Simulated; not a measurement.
Input (CCSD(T)/def2-TZVPPD):
A basis named .json is the Basis Set Exchange file of that set.

Input:
```yaml
crystal:
  periodic: [false, false, false]
  atoms:
    - {symbol: Y, position_ang: [0.28427316, 0.17044935, 0.07389960]}
    - {symbol: F, position_ang: [-0.99811462, 0.73578155, -1.23881457]}
    - {symbol: F, position_ang: [-0.23373574, -1.47439538, 0.91858298]}
basis:
  gaussian:
    orbitals: def2-TZVPPD.json
total_charge: 1
magnetization: {spin_polarized: true, initial_magnetization: 2}
correlation: {method: ccsd_t, electrons: outside_noble_gas}
```

End of the output:

```
cycle  14  -14.69943451 eV  change    3.8e-4 eV  update   1.9e-4
cycle  15  -14.69948954 eV  change   -5.5e-5 eV  update   1.1e-4
cycle  16  -14.69958555 eV  change   -9.6e-5 eV  update   6.6e-5
cycle  17  -14.69963318 eV  change   -4.8e-5 eV  update   4.7e-5
cycle  18  -14.69961785 eV  change    1.5e-5 eV  update   3.7e-5
cycle  19  -14.69959787 eV  change    2.0e-5 eV  update   2.9e-5
cycle  20  -14.69959491 eV  change    3.0e-6 eV  update   2.1e-5
cycle  21  -14.69960462 eV  change   -9.7e-6 eV  update   1.4e-5
cycle  22  -14.69960749 eV  change   -2.9e-6 eV  update   7.3e-6
cycle  23  -14.69961421 eV  change   -6.7e-6 eV  update   4.1e-6
cycle  24  -14.69961492 eV  change   -7.2e-7 eV  update   2.6e-6
coupled cluster: 1.44 GiB planned
perturbative correction -0.53995378 eV, -0.0198429353 hartree
WARN: these amplitudes may be one of several solutions (largest doubles amplitude 0.06, level shift 13.56 eV)
Total energy: -6451.37411869 eV, -237.0836259635 hartree
```

The program attaches cautions to this result: other roots.

This is a triplet of YF2+, an excited state: the ground state of the ion is a closed-shell singlet. The unrestricted Hartree-Fock reference (-6436.13 eV) is a saddle point with respect to orbital rotations. A stable determinant lies lower, at -6437.24 eV, but gives a higher CCSD(T) energy, -6451.26 eV. The reference used is spin-contaminated: <S^2> is 2.10 against 2.00 for a pure state. The T1 diagnostic is 0.032.
